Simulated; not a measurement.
Question: Mt CIV, configuration [He] 2s2 2p2. Method: Dirac Kohn-Sham, PBE, spin-unpolarised, spherical densities, finite nucleus; open shells fill j = l - 1/2 first; Fermi nuclear charge, rms radius 6.02 fm (estimated from 0.836 A^(1/3) + 0.57 fm); computed with a radial shooting solver on a logarithmic mesh with Libxc functionals.

Spin-orbit splittings of the eigenvalues, e(l+1/2) - e(l-1/2), with zeta = 2 splitting/(2l+1) and mean radii in bohr:

shell  occ.  splitting (eV)  zeta (eV)  <r> j=l-1/2  <r> j=l+1/2
2p        2               ?          ?      0.03226      0.04438
3p        0            2889       1926      0.09326       0.1112

Estimate the 2p splitting.

Answer: 9889 eV (zeta = 6593 eV).

Run time: the calculation behind this needed 0.06 s on one thread of Arm Neoverse N1. The host was shared with other jobs.
